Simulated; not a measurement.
Am52+, 43 electrons, occupied as [Kr] 4d7 (the NIST ground configuration). Method: non-relativistic Kohn-Sham, LDA (Slater exchange, Perdew-Wang correlation), spin-unpolarised, spherical densities, point nucleus; relativity is left out, which matters for an element this heavy; computed with a radial shooting solver on a logarithmic mesh with Libxc functionals.

Normalised radial functions P(r) = r R(r), r in bohr:

```
   r/bohr * 3s (the largest magnitude, 2.81, reaches the edge; | marks zero)
 0.001088                             |  *
 0.001384                             |   *
 0.001759                             |   *
 0.002236                             |    *
 0.002842                             |     *
 0.003585                             |      *
 0.004557                             |       *
 0.005793                             |        *
 0.007364                             |         *
 0.009362                             |         *
   0.0119                             |       *
  0.01513                             |     *
  0.01923                             |*
  0.02445                         *   |
  0.03108                   *         |
  0.03951              *              |
  0.05023             *               |
  0.06386                   *         |
  0.08118                             |*
   0.1032                             |              *
   0.1312                             |                        *
   0.1654                             |                          *
   0.2103                             |                   *
   0.2674                             |          *
   0.3399                             |   *
   0.4321                             |*
   0.5493                             *
   0.6983                             *
   0.8877                             *
```

3s: eigenvalue -7313.9 eV, 2 radial nodes at r = 0.0204, 0.0796 bohr, <r> = 0.163 bohr, 90 % of the charge inside 0.237 bohr.

Time and hardware: the run behind this took 0.07 s on one thread (processor not recorded).
